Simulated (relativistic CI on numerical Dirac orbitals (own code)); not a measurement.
**Forbidden transitions in Mt17+**

Method of calculation: Dirac-Coulomb-Breit CI, orbitals from a KLI potential per configuration, a model potential for QED, unscaled Slater integrals (own radial code, finite nucleus).

Configurations in the expansion (outside the closed core [Xe] 4f14 5d10): 5f6.6s2.6p6, 5f8.6p6, 5f8.6s2.6p4, 5f7.6s.6p6, 5f8.6s.6p5, 5f5.6s2.6p6.7s, 5f4.6s2.6p6.7s2, 5f5.6s2.6p6.8s. Levels of other configurations are missing.

```csv
λ vac (Å),Lower,Upper,Type,A (s⁻¹),gf,Branching (%)
1992.7,5f8.6s2.6p4 7H_8 [1],5f8.6s2.6p4 7G_7 [25],M1,6.44e+02,5.75e-06,28.7
2038.6,5f8.6s2.6p4 7F_6 [2],5f8.6s2.6p4 5H_6 [30],M1,5.64e+02,4.56e-06,35.3
2084.7,5f8.6s2.6p4 7F_6 [2],5f8.6s2.6p4 5I_5 [29],M1,1.32e+02,9.47e-07,8.6
2170.6,5f8.6s2.6p4 7G_7 [3],5f8.6s2.6p4 5H_6 [30],M1,3.51e+02,3.22e-06,22.0
2252.8,5f8.6s2.6p4 7F_6 [2],5f8.6s2.6p4 7F_6 [27],M1,1.19e+03,1.18e-05,52.4
2320.1,5f8.6s2.6p4 7H_8 [1],5f8.6s2.6p4 9G_8 [18],M1,1.77e+03,2.42e-05,95.9
2389.0,5f8.6s2.6p4 7F_6 [4],5f8.6s2.6p4 5H_6 [30],M1,4.19e+02,4.66e-06,26.3
2415.1,5f8.6s2.6p4 7G_7 [3],5f8.6s2.6p4 7F_6 [27],M1,8.83e+02,1.00e-05,39.0
2452.6,5f8.6s2.6p4 7F_6 [4],5f8.6s2.6p4 5I_5 [29],M1,3.71e+02,3.68e-06,24.2
2483.8,5f8.6s2.6p4 7G_7 [3],5f8.6s2.6p4 7G_7 [25],M1,1.55e+03,2.15e-05,69.0
2688.7,5f8.6s2.6p4 7F_6 [4],5f8.6s2.6p4 7F_6 [27],M1,1.24e+02,1.75e-06,5.5
2693.6,5f8.6s2.6p4 7G_7 [3],5f8.6s2.6p4 5G_6 [21],M1,1.73e+02,2.44e-06,29.2
2812.7,5f8.6s2.6p4 5F_5 [6],5f8.6s2.6p4 5I_5 [29],M1,4.18e+02,5.46e-06,27.3
2877.4,5f8.6s2.6p4 5D_4 [5],5f8.6s2.6p4 5G_4 [26],M1,4.68e+02,5.23e-06,42.3
2896.1,5f8.6s2.6p4 3D_3 [7],5f8.6s2.6p4 5F_4 [33],M1,2.93e+02,3.31e-06,24.2
2963.7,5f8.6s2.6p4 7F_6 [4],5f8.6s2.6p4 7F_5 [24],M1,6.93e+02,1.00e-05,54.9
2991.4,5f8.6s2.6p4 3D_3 [7],5f8.6s2.6p4 5F_3 [31],M1,3.05e+02,2.87e-06,29.9
3003.1,5f8.6s2.6p4 5F_5 [8],5f8.6s2.6p4 5F_4 [33],M1,6.04e+02,7.35e-06,49.9
3038.5,5f8.6s2.6p4 7F_6 [4],5f8.6s2.6p4 5G_6 [21],M1,3.61e+02,6.49e-06,61.1
3133.0,5f8.6s2.6p4 7F_6 [2],5f8.6s2.6p4 7F_5 [15],M1,1.16e+03,1.88e-05,86.6
3153.6,5f8.6s2.6p4 5D_4 [5],5f8.6s2.6p4 5F_3 [23],M1,1.09e+03,1.14e-05,80.1
3183.3,5f8.6s2.6p4 5F_5 [6],5f8.6s2.6p4 5G_4 [26],M1,5.03e+02,6.88e-06,45.4
3241.4,5f8.6s2.6p4 5F_5 [8],5f8.6s2.6p4 5I_5 [29],M1,4.67e+02,8.09e-06,30.5
3289.5,5f8.6s2.6p4 7G_7 [3],5f8.6s2.6p4 5G_6 [17],M1,3.20e+02,6.74e-06,54.3
3342.0,5f8.6s2.6p4 3D_3 [7],5f8.6s2.6p4 3F_2 [28],M1,6.82e+02,5.71e-06,68.7
3370.5,5f8.6s2.6p4 5D_4 [9],5f8.6s2.6p4 5F_3 [31],M1,5.99e+02,7.14e-06,58.7
3476.7,5f8.6s2.6p4 7H_8 [1],5f8.6s2.6p4 9G_7 [10],M1,6.49e+02,1.76e-05,77.1
3505.9,5f8.6s2.6p4 5F_5 [6],5f8.6s2.6p4 7F_5 [24],M1,3.11e+02,6.31e-06,24.6
3818.8,5f8.6s2.6p4 7F_6 [4],5f8.6s2.6p4 5G_6 [17],M1,1.75e+02,4.98e-06,29.8
4581.9,5f8.6s2.6p4 7F_6 [2],5f8.6s2.6p4 9G_7 [10],M1,1.39e+02,6.58e-06,16.6
```

Terms are leading LS components. Brackets give the number of a level in order of energy, since labels repeat. The list gives strong lines, with weight on those to low levels, among the lowest 400 of 9742 levels, so that lines to higher ones, which can be the strongest, are missing. Levels whose partners in the same complex of configurations lie outside the list can be far off, and so can their lines. Rates are taken at the computed energies, electric ones in the length gauge.

At this charge energies of transitions that change n are usually good to better than 1 %, and those within a shell (Δn = 0) to a few per cent. Terms inside the open d or f shell come out 10 to 20 % too wide with unscaled integrals. The computed lowest level isn't the tabulated ground level, which NIST ASD gives as 5f6 7F0.

LS names give the leading component of a level, which can be under half, so a name can repeat, a term be missing and a line seem to break the LS rules.

Timing: the calculation behind this took 33 s of wall time on one thread (processor not recorded).
